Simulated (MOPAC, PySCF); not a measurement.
Constitutional and geometric isomers with formula C2H6BN. Gas-phase values, no solvent. One relaxed conformer stands for each flexible species; it need not be the lowest. Strings in code marks are SMILES.

Quantity: vertical ionisation energy (energy after one electron is removed minus that of the parent at the parent's geometry), in eV.

Level 1: PBE-D3(BJ)/def2-TZVP // B3LYP-D3(BJ)/def2-TZVP (PySCF)
Level 2: B3LYP/6-31G* // B3LYP-D3(BJ)/def2-TZVP (PySCF)
Level 3: PBE/6-31G* // B3LYP-D3(BJ)/def2-TZVP (PySCF)
Level 4: minus the HOMO energy of PM7 // B3LYP-D3(BJ)/def2-TZVP (MOPAC)

```tsv
species	level 2	level 3	level 4
`N[C@@H]1BC1`	8.63	8.33	9.49
`C=BNC`	7.84	7.86	8.93
`[H]/B=C(\C)N`	7.13	7.02	8.42
`[H]/N=C(\B)C`	9.41	9.26	9.88
`[H]/N=C\CB`	9.70	9.43	10.44
```

Q: What does level 1 give for each, and how far do the other levels lie from it on average?

A: 
- `N[C@@H]1BC1`: 8.60
- `C=BNC`: 8.16
- `[H]/B=C(\C)N`: 7.27
- `[H]/N=C(\B)C`: 9.43
- `[H]/N=C\CB`: 9.62
Mean absolute difference from level 1, which has limits of its own, over these rows (drawn at random from the members that have all these levels): level 2 0.119 eV, level 3 0.237 eV, level 4 0.81 eV.
